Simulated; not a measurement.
Consider the ligand exchange at the Si–N bond: `[AlH2][O]/C=N\[SiH3]` + `COB(O)S` → `COB(S)O[SiH3]` + `N=C[O][AlH2]`.

Program: an electronic-structure code. Geometries: PBE0-D4/def2-TZVP. ΔE: electronic, gas phase. CBS: MP2 limit from def2 TZ/QZ plus the TZ coupled-cluster correction, frozen cores. This one scheme is used for every species. Functionals use def2-TZVPP. One conformer a species, not always the lowest.

`[AlH2][O]/C=N\[SiH3]`:

Z-matrix (Å, degrees):
```
Si
N 1 1.740
H 1 1.489 2 111.6
H 1 1.489 2 111.6 3 -121.9
H 1 1.483 2 107.7 3 119.1
C 2 1.252 1 123.7 3 60.9
O 6 1.344 2 125.2 1 0.0
H 6 1.098 2 120.9 1 -180.0
Al 7 1.717 6 133.5 2 -179.9
H 9 1.571 7 115.1 6 -179.9
H 9 1.578 7 117.5 6 0.1
```

`COB(O)S`:

Cartesian coordinates in Å:
```
C -1.337 0.278 0.838
O -0.438 0.729 -0.153
B 0.659 0.014 -0.514
O 1.488 0.503 -1.476
S 1.040 -1.591 0.269
H -0.834 0.164 1.802
H -1.786 -0.679 0.555
H -2.125 1.024 0.935
H 1.178 1.351 -1.807
H 2.155 -1.793 -0.449
```

`COB(S)O[SiH3]`:

Cartesian coordinates in Å:
```
C 2.011 0.271 -1.020
O 1.519 0.569 0.273
B 0.253 0.280 0.650
S -0.266 0.712 2.349
O -0.626 -0.317 -0.200
Si -2.218 -0.745 -0.167
H 2.837 -0.438 -0.928
H 2.386 1.192 -1.470
H 1.237 -0.157 -1.658
H 0.910 1.263 2.686
H -2.644 -1.058 1.220
H -3.035 0.370 -0.706
H -2.365 -1.941 -1.029
```

`N=C[O][AlH2]`:

Z-matrix (Å, degrees):
```
C
O 1 1.340
N 1 1.258 2 128.6
H 1 1.091 2 112.1 3 178.7
Al 2 1.708 1 137.3 3 39.8
H 3 1.021 1 111.9 2 -0.8
H 5 1.578 2 118.5 1 5.2
H 5 1.572 2 114.8 1 -175.4
```

CCSD(T)/CBS gives -42.1 kJ/mol.

Task: Another level gave -39.0 kJ/mol. Which?
A. ωB97M-V/def2-TZVPP
B. PBE-D4/def2-TZVPP
C. CCSD/def2-TZVPP
D. HF/def2-TZVPP

Result: A. ωB97M-V -39.0, HF/def2-TZVPP -49.9, CCSD/def2-TZVPP -43.3, PBE-D4 -32.6 kJ/mol.

Largest T1 diagnostic among the species: 0.015.

In def2-TZVPP, CCSD(T) changes the Hartree–Fock value by +8.4 kJ/mol (the triples alone add +1.8 kJ/mol) and MP2 changes it by +11.6 kJ/mol.

CCSD(T)/CBS has its own doubt, a few kJ/mol and more with outer-core shells, so smaller differences from it don't rank the levels.

Wall times of runs on species here (8 to 13 atoms): PBE-D4/def2-TZVPP single point (4 runs), 2.6 to 4.9 s each on 2 to 4 threads, plus one NVIDIA H100 GPU for one of the runs; B97M-V/def2-TZVPP single point, 9 s on 2 threads; CCSD(T)/def2-TZVPP single point (4 runs), 9.5 s to 3.8 min each on 2 to 4 threads, plus one NVIDIA H100 GPU for 2 of the runs; PBE0-D4/def2-TZVP vibrational analysis, 99 s on 2 threads. They ran on various AMD EPYC and Arm Neoverse processors. The hosts and some GPUs were shared, and the program was a development build.
